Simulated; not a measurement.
Values are calculated unless marked as measured or tabulated.
Neutral nobelium inside a hard spherical wall (all orbitals vanish at R), configuration held at [Rn] 5f14 7s2 and not refilled when levels cross. Level of theory: scalar-relativistic Kohn-Sham, PBE, spin-unpolarised, spherical densities, finite nucleus; Fermi nuclear charge, rms radius 5.9 fm (estimated from 0.836 A^(1/3) + 0.57 fm) (a radial shooting solver on a logarithmic mesh with Libxc functionals). Eigenvalues in eV, with the zero of energy where the potential of the charges vanishes at infinity; a dash marks a level that is unbound or too diffuse for the functional's potential to be trusted. A positive occupied level is held by the wall or, in an anion where self-interaction has pushed it up, behind a barrier. The pressure on the wall is -dE/dV.

R (bohr)	E (hartree)	kinetic (hartree)	e(6s)	e(6p)	e(5f)	e(7s)	e(7p, empty)	e(6d, empty)	pressure (GPa)
free	-36541.6537	45156.286	-63.649	-25.642	-5.826	-4.115	-0.798	-	0
20	-36541.6537	45156.286	-63.649	-25.642	-5.826	-4.115	-0.795	-0.262	< 0.0001
10	-36541.6523	45156.302	-63.546	-25.540	-5.724	-4.031	-0.374	-0.045	0.0346
8	-36541.6429	45156.376	-63.178	-25.177	-5.361	-3.690	0.547	0.439	0.391
7	-36541.6247	45156.492	-62.714	-24.724	-4.904	-3.185	1.683	1.021	1.36
6	-36541.5755	45156.757	-61.871	-23.912	-4.071	-2.073	3.957	2.111	5.10
5	-36541.4337	45157.428	-60.309	-22.446	-2.510	0.558	8.905	4.262	22.2
4	-36540.9502	45159.607	-56.937	-19.342	0.978	7.844	21.316	9.203	131
3.5	-36540.2661	45162.680	-53.465	-16.052	4.723	16.551	34.887	14.475	384
2.5	-36534.0986	45188.750	-34.300	5.025	26.506	74.896	114.07	46.433	5590
2	-36519.4215	45244.967	-3.459	44.047	59.426	178.04	240.40	101.93	30700

Time and hardware: 11 timed runs behind this needed 0.2 to 0.27 s of wall time each (median 0.24 s), on one thread (processor not recorded).
